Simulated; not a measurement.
Calculated with an electronic-structure code (gas phase, PBE0-D4/def2-TZVP geometries, no zero-point term in ΔE). CCSD(T)/CBS adds triple-zeta CCSD(T) − MP2 to the extrapolated MP2 energy (def2 sets, frozen cores). This one scheme is used for every species. Double bonds are as drawn, so ΔE can hold a change between cis and trans. DFT in def2-TZVPP. B3LYP here is the variant with VWN-RPA as its local correlation; programs differ in this. For Br outer-core shells are correlated without core-valence functions, which leaves a few kJ/mol of doubt a bond. Scalar relativity is left out up to krypton. Each species was taken in one conformer, which may not be the lowest.

Reaction (substitution at a C–N bond): `C/C(O)=C/N` + HBr → `C/C(O)=C/Br` + NH₃

```
         level  ΔE (kJ/mol)
     revPBE-D4         -9.3
     r2SCAN-D4         -9.4
          BLYP         -7.9
         B3LYP         -5.0
         BHLYP         -1.6
MP2/def2-TZVPP        -14.7
MP2/def2-QZVPP        -16.3
  HF/CBS(def2)         -0.6
```

Q: What does CCSD(T)/CBS give? (Best estimate.)

A: the program gave: -11.1 kJ/mol. The listed levels differ from it by 1.8, 1.7, 3.2, 6.1, 9.5, -3.6, -5.2, 10.5 kJ/mol.

Q: What do rigid-rotor, harmonic-oscillator terms from PBE0-D4/def2-TZVP frequencies (298.15 K, 1 bar) make of the CCSD(T)/CBS value? (Estimate.)

A: Computed: ΔZPE = +3.0 kJ/mol, ΔH = -6.9 kJ/mol, ΔS = 10 J/(mol·K), ΔG = -9.8 kJ/mol.

Largest T1 diagnostic among the species: 0.011.

At CCSD(T), def2-SVP lies +31.6 kJ/mol from the extrapolated value and def2-TZVPP +2.5 kJ/mol. From r2SCAN to r2SCAN0 (25 % exact exchange), in def2-TZVPP and without D4, ΔE moves by +3.0 kJ/mol.

CCSD(T)/CBS has its own doubt, a few kJ/mol and more with outer-core shells, so smaller differences from it don't rank the levels.

Wall times of runs on species here (2 to 12 atoms): revPBE-D4/def2-TZVPP single point (4 runs), 0.56 to 2.2 s each; r2SCAN-D4/def2-TZVPP single point (4 runs), 1.1 to 5.5 s each; PBE0-D4/def2-TZVP relaxation (4 runs), 2.4 to 26 s each; PBE0-D4/def2-TZVP vibrational analysis (4 runs), 3.5 s to 3.1 min each. They ran on 2 to 4 threads of various AMD EPYC and Arm Neoverse processors. The hosts were shared, so the times are rough. The program was a development build.
